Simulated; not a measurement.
Pa62+, 29 electrons, occupied as [Ar] 3d10 4s1.

Method: scalar-relativistic Kohn-Sham, LDA (Slater exchange, VWN5 correlation), spin-polarised, spherical densities, finite nucleus; open shells are filled with parallel spins first (spin-orbit coupling, left out, can overturn this in heavy ions); Fermi nuclear charge, rms radius 5.6995 fm; computed with a radial shooting solver on a logarithmic mesh with Libxc functionals.

Energy parts (hartree):
total: -23849.3639
kinetic: 28366.7626
electron-nucleus: -55600.7992
Hartree: 3684.0395
exchange-correlation: -299.3668

Orbitals (lengths in bohr, moments of r in powers of bohr; <r^-3> diverges for s and p1/2; r(max) is where P^2 peaks):
orbital  occ.  eigenvalue (hartree)      <r^2>    r(max)  <r^-3>
1s up       1             -4288.178  0.0002704  0.008297       -
1s down     1             -4288.099  0.0002704  0.008297       -
2s up       1             -911.6901   0.004026   0.04910       -
2s down     1             -911.6433   0.004026   0.04911       -
2p up       3             -784.4426   0.003568   0.04177   45570
2p down     3             -784.3986   0.003568   0.04177   45570
3s up       1             -326.2076    0.02489    0.1376       -
3s down     1             -326.1351    0.02488    0.1376       -
3p up       3             -290.3141    0.02618    0.1394   11570
3p down     3             -290.2347    0.02615    0.1394   11580
3d up       5             -260.1096    0.02139    0.1132    1311
3d down     5             -260.0406    0.02137    0.1132    1312
4s up       1             -163.2019    0.09397    0.2875       -
4s down     0             -162.7318    0.09384    0.2872       -

The highest occupied level is 4s up at -4440.9 eV. The electron density at the nucleus is 6.252e+06 e/bohr^3 (large components only). Spin moment in Bohr magnetons: 1. Summed over all electrons, <r^2> = 0.5445 bohr^2, which gives a Langevin (diamagnetic) susceptibility term of -0.431 x 10^-6 cm^3/mol. The density falls to 0.001 e/bohr^3 at r = 0.68 bohr.

Run time: the run behind this took 0.14 s of wall time on one thread (processor not recorded).
